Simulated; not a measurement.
The numbers below are computed, except where a source is named.
Species: Rf III. Configuration: [Rn] 5f14 7s2. Level of theory: non-relativistic Kohn-Sham, exchange-only B88, spin-polarised, spherical densities, point nucleus; relativity is left out, which matters for an element this heavy (a radial shooting solver on a logarithmic mesh with Libxc functionals).

Unscreened Slater integrals over Kohn-Sham orbitals (hartree). They are taken over the spin-up orbitals.

integral      value
F0(7s,7s)   0.26912
F0(7s,6p)   0.32895
G1(7s,6p)  0.025041
F0(7s,5f)   0.34634
G3(7s,5f)  0.013408
F0(7s,6s)   0.33300
G0(7s,6s)  0.015221
F0(6p,6p)   0.58328
F2(6p,6p)   0.32085
F0(6p,5f)   0.69268
F2(6p,5f)   0.26286
G2(6p,5f)   0.12409
G4(6p,5f)  0.098200
F0(6p,6s)   0.61190
G1(6p,6s)   0.42410
F0(5f,5f)    1.0304
F2(5f,5f)   0.51906
F4(5f,5f)   0.34258
F6(5f,5f)   0.25309
F0(5f,6s)   0.75049
G3(5f,6s)   0.14074
F0(6s,6s)   0.64648

The run behind this took 0.46 s of wall time on one thread (processor not recorded).
